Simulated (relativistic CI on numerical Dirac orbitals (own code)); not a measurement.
## Fl LXX: sensitivity of the levels to the model

Base calculation: Dirac-Coulomb-Breit CI, separate exchange-only KLI orbitals for each configuration, model QED, unscaled Slater integrals.

Configuration list (outside the closed core [Ar] 3d10): 4s²4p⁶4d⁹, 4s²4p⁶4d⁸4f, 4s²4p⁵4d¹⁰, 4s²4p⁵4d⁹4f, 4s4p⁶4d¹⁰, 4s4p⁶4d⁹4f, 4s²4p⁶4d⁸5s, 4s²4p⁶4d⁷4f5s, 4s²4p⁶4d⁸5p, 4s²4p⁵4d⁹5s, 4s²4p⁶4d⁷5s5p, 4s²4p⁶4d⁸5f, 4s4p⁶4d⁸4f5s, 4p⁶4d¹⁰4f, 4s²4p⁵4d⁹5d, 4s²4p⁶4d⁸6p, 4s²4p⁶4d⁸6f, 4s²4p⁵4d⁹5g, 4s4p⁶4d⁹5p, 4s²4p⁵4d⁹6s, 4s²4p⁶4d⁸7p, 4p⁶4d¹⁰5p, 4s²4p⁶4d⁸7f, 4p⁶4d⁹4f², 4p⁶4d⁸4f³, 4p⁵4d¹⁰4f², 4p⁵4d⁹4f³, 4p⁶4d⁸4f²5s, 4s²4p⁶4d⁷5s², 4s²4p⁶4d⁶4f5s², 4s²4p⁵4d⁷4f5s², 4s4p⁶4d⁷4f5s², 4p⁶4d¹⁰5s, 4p⁵4d¹⁰4f5s. Double excitations out of closed p, d and f shells are left out; levels of such configurations are missing from the list, as are those of other unlisted configurations, and high levels can miss mixing partners. These lack a partner that the ground configuration has and come out too high: 4s²4p⁶4d⁸5p, 4s²4p⁵4d⁹5s, 4s²4p⁶4d⁸5f, 4s²4p⁵4d⁹5d, 4s²4p⁶4d⁸6p.

Variants: (1) QED terms removed; (2) non-relativistic limit. Shifts of the energy above 4s²4p⁶4d⁹ ²D5/2, in eV, for the lowest level and the first level of each name with at least 55 % of one term (blank where a level changes its place among those of its configuration and J or its character, or is not in the variant):

```csv
Level,Base,Δ(1),Δ(2)
4s²4p⁶4d⁹ ²D5/2,0.000,0.000,0.000
4s²4p⁶4d⁹ ²D3/2,165.674,-0.278,-165.674
4s²4p⁶4d⁸4f ⁴I°15/2,439.855,+0.387,-60.986
4s²4p⁶4d⁸4f ⁴H°13/2,444.461,+0.387,-63.651
4s²4p⁵4d¹⁰ ²P°3/2,519.983,+1.282,-202.937
4s²4p⁶4d⁸4f ⁴F°3/2,546.282,+0.281,
4s²4p⁶4d⁸4f ⁴I°11/2,554.323,+0.271,
4s²4p⁶4d⁸4f ²K°13/2,558.415,+0.271,
4s²4p⁶4d⁸4f ²I°11/2,574.640,+0.271,
4s²4p⁶4d⁸4f ⁴I°13/2,605.444,+0.105,
4s²4p⁶4d⁸4f ²K°15/2,609.905,+0.105,-222.150
```

At this charge energies of transitions that change n are usually good to better than 1 %, and those within a shell (Δn = 0) to a few per cent.

Ionisation energy from the two ground configurations alone: base 5207.12 eV.

LS names give the leading component of a level, which can be under half, so a name can repeat, a term be missing and a line seem to break the LS rules.

Time and hardware: 3 timed runs behind this needed 8.9 to 12 s of wall time each, on one thread of Arm Neoverse V1. The hosts were shared with other jobs, which can slow a run.
